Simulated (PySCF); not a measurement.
Isomers of C8H14Si.

All values: PBE0/pcSseg-1 (PySCF) at GFN2-xTB geometries, gas phase, one conformer each.

Question: Rank by HOMO–LUMO gap, highest first.
A. `[CH2:1]=[CH:2]/[CH:3]=[C:4](/[CH3:5])[CH2:6][SiH2:7][CH:8]=[CH2:9]` with C1–C2–C3–C4 179°, C3–C4–C6–Si7 -90°, C4–C6–Si7–C8 61°, C6–Si7–C8–C9 133°
B. `[CH3:1][C:2]#[C:3]/[CH:4]=[C:5](\[SiH3:6])[CH:7]([CH3:8])[CH3:9]` with C4–C5–C7–C8 -42°
C. `[CH3:1][C:2]1=[CH:3][C@@H:4]1[C@@:5]1([CH3:6])[CH2:7][CH2:8][SiH2:9]1` with C3–C4–C5–C6 91°
D. `[CH:1]#[C:2][CH2:3]/[C:4]([SiH3:5])=[CH:6]/[CH2:7][CH2:8][CH3:9]` with C2–C3–C4–Si5 -64°, C4–C6–C7–C8 -105°, C6–C7–C8–C9 179°
E. `[CH:1]#[C:2][CH2:3][CH2:4][CH2:5][SiH:6]1[CH2:7][CH2:8][CH2:9]1` with C2–C3–C4–C5 -64°, C3–C4–C5–Si6 177°, C4–C5–Si6–C7 168°, C5–Si6–C7–C8 -126°, Si6–C7–C8–C9 13°, C7–C8–C9–Si6 -13°, C5–Si6–C9–C8 126°
F. `[CH2:1]=[CH:2][CH2:3][C@@:4]1([CH:5]=[CH2:6])[SiH2:7][C@@H:8]1[CH3:9]` with C1–C2–C3–C4 -118°, C2–C3–C4–C5 -78°, C3–C4–C5–C6 3°

Answer: E (8.29 eV), D (7.02 eV), C (6.89 eV), F (6.15 eV), B (5.68 eV), A (5.38 eV).

Question: Rank by the lowest IAO charge on any atom, lowest value first.
A. `[CH2:1]=[CH:2][CH2:3][C@@:4]1([CH:5]=[CH2:6])[SiH2:7][C@@H:8]1[CH3:9]` with C1–C2–C3–C4 -118°, C2–C3–C4–C5 -78°, C3–C4–C5–C6 3°
B. `[CH3:1][C:2]#[C:3]/[CH:4]=[C:5](\[SiH3:6])[CH:7]([CH3:8])[CH3:9]` with C4–C5–C7–C8 -42°
C. `[CH3:1][C:2]1=[CH:3][C@@H:4]1[C@@:5]1([CH3:6])[CH2:7][CH2:8][SiH2:9]1` with C3–C4–C5–C6 91°
D. `[CH:1]#[C:2][C@@:3]([CH3:4])([SiH2:5][CH3:6])[C:7](=[CH2:8])[CH3:9]` with C2–C3–Si5–C6 63°, C2–C3–C7–C8 -22°

Answer: D (-0.713 e), C (-0.542 e), B (-0.434 e), A (-0.409 e).

Question: Rank by the highest Hirshfeld charge on any atom, highest value first.
A. `[CH:1]#[C:2][CH2:3]/[C:4]([SiH3:5])=[CH:6]/[CH2:7][CH2:8][CH3:9]` with C2–C3–C4–Si5 -64°, C4–C6–C7–C8 -105°, C6–C7–C8–C9 179°
B. `[CH2:1]=[CH:2][C@@H:3]([CH2:4][CH3:5])[C:6]1=[CH:7][SiH2:8][CH2:9]1` with C1–C2–C3–C4 121°, C2–C3–C4–C5 -176°, C2–C3–C6–C7 113°
C. `[CH3:1][C:2]1=[CH:3][C@@H:4]1[C@@:5]1([CH3:6])[CH2:7][CH2:8][SiH2:9]1` with C3–C4–C5–C6 91°
D. `[CH:1]#[C:2][CH2:3][CH2:4][CH2:5][SiH:6]1[CH2:7][CH2:8][CH2:9]1` with C2–C3–C4–C5 -64°, C3–C4–C5–Si6 177°, C4–C5–Si6–C7 168°, C5–Si6–C7–C8 -126°, Si6–C7–C8–C9 13°, C7–C8–C9–Si6 -13°, C5–Si6–C9–C8 126°

Answer: D (+0.376 e), B (+0.338 e), C (+0.326 e), A (+0.296 e).

All values together:

```json
{"SMILES": "C=CC[C@@]1(C=C)[SiH2][C@@H]1C", "μ (D)": "0.87", "HOMO (eV)": "-6.20", "LUMO (eV)": "-0.05", "lowest IAO charge (e)": "-0.409 (C)", "highest IAO charge (e)": "+0.597 (Si)", "lowest Hirshfeld charge (e)": "-0.121 (C)", "highest Hirshfeld charge (e)": "+0.290 (Si)"}
{"SMILES": "C#CCCC[SiH]1CCC1", "μ (D)": "0.65", "HOMO (eV)": "-7.58", "LUMO (eV)": "0.71", "lowest IAO charge (e)": "-0.551 (C)", "highest IAO charge (e)": "+0.888 (Si)", "lowest Hirshfeld charge (e)": "-0.170 (C)", "highest Hirshfeld charge (e)": "+0.376 (Si)"}
{"SMILES": "C=C/C=C(/C)C[SiH2]C=C", "μ (D)": "0.38", "HOMO (eV)": "-6.15", "LUMO (eV)": "-0.76", "lowest IAO charge (e)": "-0.539 (C)", "highest IAO charge (e)": "+0.763 (Si)", "lowest Hirshfeld charge (e)": "-0.155 (C)", "highest Hirshfeld charge (e)": "+0.340 (Si)"}
{"SMILES": "CC1=C[C@@H]1[C@@]1(C)CC[SiH2]1", "μ (D)": "0.93", "HOMO (eV)": "-6.76", "LUMO (eV)": "0.13", "lowest IAO charge (e)": "-0.542 (C)", "highest IAO charge (e)": "+0.696 (Si)", "lowest Hirshfeld charge (e)": "-0.168 (C)", "highest Hirshfeld charge (e)": "+0.326 (Si)"}
{"SMILES": "C=CCC1=C[C@@H](C)[SiH2]C1", "μ (D)": "0.19", "HOMO (eV)": "-6.88", "LUMO (eV)": "0.12", "lowest IAO charge (e)": "-0.550 (C)", "highest IAO charge (e)": "+0.743 (Si)", "lowest Hirshfeld charge (e)": "-0.167 (C)", "highest Hirshfeld charge (e)": "+0.347 (Si)"}
{"SMILES": "CC#C/C=C(\\[SiH3])C(C)C", "μ (D)": "0.58", "HOMO (eV)": "-6.50", "LUMO (eV)": "-0.82", "lowest IAO charge (e)": "-0.434 (C)", "highest IAO charge (e)": "+0.589 (Si)", "lowest Hirshfeld charge (e)": "-0.117 (C)", "highest Hirshfeld charge (e)": "+0.298 (Si)"}
{"SMILES": "C=C[C@@H](CC)C1=C[SiH2]C1", "μ (D)": "0.55", "HOMO (eV)": "-7.18", "LUMO (eV)": "-0.16", "lowest IAO charge (e)": "-0.539 (C)", "highest IAO charge (e)": "+0.746 (Si)", "lowest Hirshfeld charge (e)": "-0.166 (C)", "highest Hirshfeld charge (e)": "+0.338 (Si)"}
{"SMILES": "C#CC/C([SiH3])=C\\CCC", "μ (D)": "1.11", "HOMO (eV)": "-7.23", "LUMO (eV)": "-0.21", "lowest IAO charge (e)": "-0.419 (C)", "highest IAO charge (e)": "+0.597 (Si)", "lowest Hirshfeld charge (e)": "-0.127 (C)", "highest Hirshfeld charge (e)": "+0.303 (Si)"}
{"SMILES": "CC1=C[C@@H]1[C@]1(C)CC[SiH2]1", "μ (D)": "0.84", "HOMO (eV)": "-6.72", "LUMO (eV)": "0.21", "lowest IAO charge (e)": "-0.540 (C)", "highest IAO charge (e)": "+0.695 (Si)", "lowest Hirshfeld charge (e)": "-0.166 (C)", "highest Hirshfeld charge (e)": "+0.325 (Si)"}
{"SMILES": "C#CC/C([SiH3])=C/CCC", "μ (D)": "1.21", "HOMO (eV)": "-7.28", "LUMO (eV)": "-0.26", "lowest IAO charge (e)": "-0.417 (C)", "highest IAO charge (e)": "+0.573 (Si)", "lowest Hirshfeld charge (e)": "-0.123 (C)", "highest Hirshfeld charge (e)": "+0.296 (Si)"}
{"SMILES": "C=C[SiH2]C1=C(CC)CC1", "μ (D)": "1.08", "HOMO (eV)": "-6.93", "LUMO (eV)": "-0.14", "lowest IAO charge (e)": "-0.420 (C)", "highest IAO charge (e)": "+0.735 (Si)", "lowest Hirshfeld charge (e)": "-0.139 (C)", "highest Hirshfeld charge (e)": "+0.324 (Si)"}
{"SMILES": "C#C[C@@](C)([SiH2]C)C(=C)C", "μ (D)": "0.63", "HOMO (eV)": "-6.84", "LUMO (eV)": "0.30", "lowest IAO charge (e)": "-0.713 (C)", "highest IAO charge (e)": "+0.776 (Si)", "lowest Hirshfeld charge (e)": "-0.214 (C)", "highest Hirshfeld charge (e)": "+0.346 (Si)"}
```

Conformers: `[CH2:1]=[CH:2][CH2:3][C@@:4]1([CH:5]=[CH2:6])[SiH2:7][C@@H:8]1[CH3:9]` with C1–C2–C3–C4 -118°, C2–C3–C4–C5 -78°, C3–C4–C5–C6 3°; `[CH:1]#[C:2][CH2:3][CH2:4][CH2:5][SiH:6]1[CH2:7][CH2:8][CH2:9]1` with C2–C3–C4–C5 -64°, C3–C4–C5–Si6 177°, C4–C5–Si6–C7 168°, C5–Si6–C7–C8 -126°, Si6–C7–C8–C9 13°, C7–C8–C9–Si6 -13°, C5–Si6–C9–C8 126°; `[CH2:1]=[CH:2]/[CH:3]=[C:4](/[CH3:5])[CH2:6][SiH2:7][CH:8]=[CH2:9]` with C1–C2–C3–C4 179°, C3–C4–C6–Si7 -90°, C4–C6–Si7–C8 61°, C6–Si7–C8–C9 133°; `[CH3:1][C:2]1=[CH:3][C@@H:4]1[C@@:5]1([CH3:6])[CH2:7][CH2:8][SiH2:9]1` with C3–C4–C5–C6 91°; `[CH2:1]=[CH:2][CH2:3][C:4]1=[CH:5][C@@H:6]([CH3:7])[SiH2:8][CH2:9]1` with C1–C2–C3–C4 -118°, C2–C3–C4–C5 -110°; `[CH3:1][C:2]#[C:3]/[CH:4]=[C:5](\[SiH3:6])[CH:7]([CH3:8])[CH3:9]` with C4–C5–C7–C8 -42°; `[CH2:1]=[CH:2][C@@H:3]([CH2:4][CH3:5])[C:6]1=[CH:7][SiH2:8][CH2:9]1` with C1–C2–C3–C4 121°, C2–C3–C4–C5 -176°, C2–C3–C6–C7 113°; `[CH:1]#[C:2][CH2:3]/[C:4]([SiH3:5])=[CH:6]\[CH2:7][CH2:8][CH3:9]` with C2–C3–C4–Si5 107°, C4–C6–C7–C8 -117°, C6–C7–C8–C9 67°; `[CH3:1][C:2]1=[CH:3][C@@H:4]1[C@:5]1([CH3:6])[CH2:7][CH2:8][SiH2:9]1` with C3–C4–C5–C6 -153°, C2–C3–C4–C5 107°, C4–C5–C7–C8 -133°, C5–C7–C8–Si9 12°, C7–C8–Si9–C5 -9°; `[CH:1]#[C:2][CH2:3]/[C:4]([SiH3:5])=[CH:6]/[CH2:7][CH2:8][CH3:9]` with C2–C3–C4–Si5 -64°, C4–C6–C7–C8 -105°, C6–C7–C8–C9 179°; `[CH2:1]=[CH:2][SiH2:3][C:4]1=[C:5]([CH2:6][CH3:7])[CH2:8][CH2:9]1` with C1–C2–Si3–C4 -11°, C2–Si3–C4–C5 100°, C4–C5–C6–C7 -96°; `[CH:1]#[C:2][C@@:3]([CH3:4])([SiH2:5][CH3:6])[C:7](=[CH2:8])[CH3:9]` with C2–C3–Si5–C6 63°, C2–C3–C7–C8 -22°.

Time and hardware: 12 timed runs behind this (PBE0/pcSseg-1 NMR shielding; inputs of 23 atoms) took 37 s to 2 min of wall time each (median 53 s), on one thread of various Arm Neoverse and Intel Xeon processors (where recorded). Some hosts were shared with other jobs.
